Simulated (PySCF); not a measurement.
Stepwise substitution at one centre (In NH2-N(CH3)2). Isolated molecules, 0 K electronic values unless said otherwise. One relaxed conformer stands for each flexible species; it need not be the lowest. Strings in code marks are SMILES.

The HOMO from two functionals at the same geometries (PBE0-D3(BJ)/def2-SVP), both in PySCF: PBE-D3(BJ)/def2-TZVP and B3LYP-D3(BJ)/def2-TZVP. B3LYP has the VWN-RPA correlation part, as in Gaussian. 

```csv
species,PBE-D3(BJ)/def2-TZVP (eV),B3LYP-D3(BJ)/def2-TZVP (eV)
0 of 3 NH2 replaced by N(CH3)2 (`[NH2][In]([NH2])[NH2]`),-5.35,-6.50
1 of 3 NH2 replaced by N(CH3)2 (`C[N]([In]([NH2])[NH2])C`),-4.47,-5.53
2 of 3 NH2 replaced by N(CH3)2,-4.36,-5.41
```

Over these rows, drawn at random from the members with no instability flagged (it was tested for open shells, ions and some series alone), PBE minus B3LYP-D3(BJ): mean +1.09 eV, from +1.05 eV to +1.14 eV.
